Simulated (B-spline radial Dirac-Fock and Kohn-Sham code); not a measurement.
# Auger decay of the 4f5/2 hole in Es⁷⁺

System: Es⁷⁺, configuration [Rn] 5f6.

Input of the calculation (task.json; shells as n, l, electrons):

```json
{"items": [{
  "Z": 99,
  "q": 7,
  "cfg": [[1, 0, 2], [2, 0, 2], [2, 1, 6], [3, 0, 2], [3, 1, 6], [3, 2, 10], [4, 0, 2], [4, 1, 6], [4, 2, 10], [4, 3, 14], [5, 0, 2], [5, 1, 6], [5, 2, 10], [5, 3, 6], [6, 0, 2], [6, 1, 6]],
  "A": 252,
  "rrms": 5.8505,
  "do": ["binding", "quiet", "decay"],
  "holes": ["K", "L1", "L2", "L3", "M1", "M2", "M3", "M4", "M5", "N1", "N2", "N3", "N4", "N5", "N6", "N7"]
}]}
```

Run with: `python xray_run.py task.json out`

Level of theory: a relativistic independent-particle model: LDA orbitals of the hole state, radiative multipoles to third order, Auger rates from the Coulomb interaction with a continuum orbital, Dirac-Fock energies; a radial B-spline solver. Kinetic energies are configuration averages from the vacuum level; the two-hole energies are estimated from single-hole states.

| transition | kinetic energy (eV) | width (meV) | share (%) |
| --- | --- | --- | --- |
| N6-O3O4 | 11.80 | 45.0 | 9.9 |
| N6-O2P1 | 23.64 | 7.09 | 1.6 |
| N6-O3O5 | 27.42 | 32.2 | 7.1 |
| N6-O2P2 | 55.17 | 4.24 | 0.9 |
| N6-O2O6 | 71.52 | 37.0 | 8.1 |
| N6-O2O7 | 73.53 | 7.34 | 1.6 |
| N6-O2P3 | 76.22 | 7.19 | 1.6 |
| N6-O3P1 | 114.4 | 2.38 | 0.5 |
| N6-O4O4 | 136.6 | 4.27 | 0.9 |
| N6-O4O5 | 150.4 | 10.8 | 2.4 |
| N6-O3O6 | 162.2 | 57.6 | 12.6 |
| N6-O5O5 | 164.8 | 2.86 | 0.6 |
| N6-O3O7 | 164.8 | 3.06 | 0.7 |
| N6-O4P2 | 269.9 | 3.45 | 0.8 |
| N6-O5P2 | 283.6 | 2.31 | 0.5 |
| N6-O4O6 | 287.8 | 51.8 | 11.4 |
| N6-O4O7 | 289.3 | 5.78 | 1.3 |
| N6-O4P3 | 291.1 | 2.90 | 0.6 |
| N6-O5O6 | 301.0 | 78.0 | 17.1 |
| N6-O6P1 | 387.7 | 7.78 | 1.7 |
| N6-O6P2 | 418.7 | 7.57 | 1.7 |
| N6-O6O6 | 436.5 | 19.8 | 4.3 |
| N6-O6O7 | 438.8 | 32.8 | 7.2 |
| N6-O6P3 | 439.8 | 11.6 | 2.5 |

The listed channels hold 98 % of the non-radiative rate. Summed by principal shells, of 0.456 eV in all: NOO 85.7 %, NOP 14.1 %.
